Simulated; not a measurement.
All-electron atom: Tm IV in [Xe] 4f12.

Method: scalar-relativistic Kohn-Sham, PBE, spin-unpolarised, spherical densities, finite nucleus; Fermi nuclear charge, rms radius 5.2256 fm; computed with a radial shooting solver on a logarithmic mesh with Libxc functionals.

Energy parts (eV):
| part | energy |
|---|---|
| total | -369104.86 |
| kinetic | 401110.68 |
| electron-nucleus | -904966.88 |
| Hartree | 142481.55 |
| exchange-correlation | -7730.20 |

Orbitals (lengths in bohr, moments of r in powers of bohr; r(90%) holds 90 % of the orbital's charge):
| orbital | occ. | eigenvalue (eV) | r(90%) | <r> | <r^2> |
|---|---|---|---|---|---|
| 1s | 2 | -59308.51 | 0.0363 | 0.02001 | 0.0005486 |
| 2s | 2 | -10034.67 | 0.131 | 0.08489 | 0.008516 |
| 2p | 6 | -8865.032 | 0.123 | 0.07541 | 0.006945 |
| 3s | 2 | -2281.821 | 0.324 | 0.2210 | 0.05581 |
| 3p | 6 | -1927.523 | 0.329 | 0.2203 | 0.05625 |
| 3d | 10 | -1489.779 | 0.311 | 0.1999 | 0.04687 |
| 4s | 2 | -476.6325 | 0.715 | 0.4975 | 0.2794 |
| 4p | 6 | -360.0836 | 0.768 | 0.5278 | 0.3170 |
| 4d | 10 | -205.1953 | 0.857 | 0.5701 | 0.3773 |
| 5s | 2 | -83.8474 | 1.74 | 1.207 | 1.638 |
| 5p | 6 | -56.2409 | 2.06 | 1.411 | 2.254 |
| 4f | 12 | -35.7426 | 1.28 | 0.7487 | 0.7319 |
| 5d | 0 | -25.0257 | 3.14 | 2.066 | 4.928 |
| 6s | 0 | -23.9555 | 4.14 | 2.921 | 9.496 |

The highest occupied level is 4f at -35.743 eV. The density falls to 0.001 e/bohr^3 at r = 3.11 bohr. The electron density at the nucleus is 1.002e+06 e/bohr^3 (large components only). Summed over all electrons, <r^2> = 32.79 bohr^2, which gives a Langevin (diamagnetic) susceptibility term of -26 x 10^-6 cm^3/mol. For comparison, the ionisation energy in NIST's Atomic Spectra Database is 42.41 eV (semi-empirical). In exact Kohn-Sham theory the highest level is minus the ionisation energy, but local and semilocal functionals leave it too shallow, through self-interaction and a potential that decays too fast; potentials with the right tail come closer.

Beside tabulated values, note that spin-unpolarised runs miss the spin-polarisation part of the exchange energy of open shells.

Run time: the calculation behind this needed 0.17 s (wall time) on one thread (processor not recorded).
